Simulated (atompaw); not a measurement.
## Pseudopotential generation for Ru: PAW (atompaw), LDA (PW92), scalar-relativistic.

Ru (Z = 44), PAW, made with atompaw 4.2.0.5 (LDA (PW92), scalar-relativistic). Core [Ar] 3d10, reference 4s2 4p6 4d7 5s0.75 5p0 (charge +0.25). Waves: 4s (bound): rc 1.70 bohr; 5s (bound): rc 2.05 bohr; 4p (bound): rc 1.80 bohr; 5p (bound, empty): rc 1.85 bohr; 4d (bound): rc 2.05 bohr; 4d channel at -0.05 Ry: rc 2.05 bohr. Local part: troulliermartins scheme with l = 3 at -0.5 Ry, radius 2.00 bohr. Core correction: smooth core density matched at 1.30 bohr. Augmentation charge: sinc compensation charge, radius 1.75 bohr; PAW radius 2.05 bohr; waves and projectors: modrrkj vanderbiltortho.

All-electron outer shells of the reference configuration (LDA (PW92), scalar-relativistic, ld1.x):

| shell | level (eV) | outermost node (bohr) | outermost maximum (bohr) |
| --- | --- | --- | --- |
| 3p | -448.62 | 0.16 | 0.36 |
| 3d | -275.20 | – | 0.30 |
| 4s | -78.19 | 0.48 | 0.91 |
| 4p | -48.28 | 0.49 | 0.98 |
| 4d | -7.14 | 0.48 | 1.21 |
| 5s | -6.02 | 1.23 | 2.69 |
| 5p | -2.25 | 1.41 | 3.64 |

Question: Does this generation succeed?

Answer: No. atompaw 4.2.0.5 stopped with "atompaw: The overlap operator has at least one negative eigenvalue!": the overlap operator built from these waves and projectors is not positive definite.

Time and hardware: the atompaw run behind this lasted 6.2 s of wall time on one thread (processor not recorded).
